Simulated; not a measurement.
Correlation energies from several functionals, in hartree. Species: Am2+ [Rn] 5f7; C4+ [He]; No84+ [Ar]; Hs+ [Rn] 5f14 6d5 7s2. All-electron calculation, non-relativistic Kohn-Sham, LDA (Slater exchange, Perdew-Wang correlation), spin-polarised, spherical densities, point nucleus. Program: a radial shooting solver on a logarithmic mesh with Libxc functionals. Every spin shell is full or empty, so the densities are truly spherical. Functionals are evaluated on that one density, not self-consistently.

\begin{tabular}{lrrrr}
functional & Am2+ & C4+ & No84+ & Hs+ \\ \hline
PW92 & -9.9570 & -0.17249 & -2.5329 & -11.620 \\
PZ & -9.9608 & -0.17189 & -2.5446 & -11.631 \\
Chachiyo & -9.8470 & -0.16946 & -2.5227 & -11.502 \\
PBE & -5.9395 & -0.046899 & -0.91411 & -7.0224 \\
PW91 & -6.3622 & -0.056921 & -1.1214 & -7.5081 \\
AM05 & -9.4192 & -0.15034 & -2.3201 & -11.022 \\
OP (B88) & -5.0382 & -0.071538 & -0.97847 & -5.8529 \\
TPSS & -5.9365 & -0.047877 & -0.91971 & -7.0165 \\
\end{tabular}

Timing: 4 timed runs behind this needed 0.06 to 0.35 s of wall time each, on one thread (processor not recorded).
